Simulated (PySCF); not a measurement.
Computed properties of C₄H₆ClF, SMILES [C@H]1(Cl)[C@@](C1)(C)F

C₄H₆ClF, SMILES C[C@]1(F)C[C@H]1Cl. Coordinates come from a B3LYP-D3(BJ)/def2-SVP optimisation. The structure was generated by enumeration; whether it is a known compound was not checked. The values are those of a single conformer. All values are computed for the isolated molecule unless a solvent is named; none is compared with measurement here.

**Structure.** All 30 harmonic modes at B3LYP-D3(BJ)/def2-SVP (PySCF) are real, so it is a minimum. With heavy atoms numbered as in [CH3:1][C@:2]1([F:3])[CH2:4][C@H:5]1[Cl:6], the shortest bond between them is C2–F3 at 1.367 Å and the longest C5–Cl6 at 1.766 Å.

**Vibrations.** The strongest infrared lines (harmonic, unscaled, degenerate partners summed) lie at 1305 cm⁻¹ (44 km/mol, C 57 %, H 37 %), 1239 cm⁻¹ (33 km/mol, H 67 %, C 32 %), 994 cm⁻¹ (20 km/mol, H 50 %, C 37 %, F 12 %). The softest mode is at 174 cm⁻¹ and the zero-point energy is 57.6 kcal/mol.

**Electronic structure.** ωB97X/def2-TZVP (PySCF) places the frontier levels at -10.17 and 2.84 eV, a gap of 13.01 eV, and gives a dipole moment of 3.02 D and a mean polarisability of 58.0 bohr³. PBE/def2-TZVP (PySCF) at the same geometry gives -6.41 and -0.61 eV, so its gap is 7.21 eV narrower. An orbital gap is neither the optical nor the fundamental gap.

**Excitations.** TDA-CAM-B3LYP/def2-SVPD (PySCF) has S1 at 6.78 eV (183 nm, f = 0.004, weak); the most intense of the 10 singlets computed lies at 8.60 eV (f = 0.07). T1 (TDA) is at 6.09 eV, 0.69 eV under S1. TDA-PBE/def2-SVPD (PySCF) puts S1 at 6.05 eV. No vertical singlet excitation falls in the visible range (under 3.1 eV).

**NMR.** GIAO shifts at HF/pcSseg-1 (PySCF) (non-relativistic, atoms alike by connectivity averaged): ¹³C from 20.5 to 65.9 ppm against TMS; ¹H from 1.3 to 2.6 ppm against TMS; ¹⁹F at -177.7 ppm against CFCl3. Without spin–orbit terms, shifts of atoms bonded to Cl or Br come out too high.

**Solvation.** SMD-PBE0/6-31G* (PySCF) gives -2.2 kcal/mol in water, -5.7 kcal/mol in 1-octanol, -6.0 kcal/mol in N,N-dimethylformamide (1 M in both phases, gas-phase geometry).
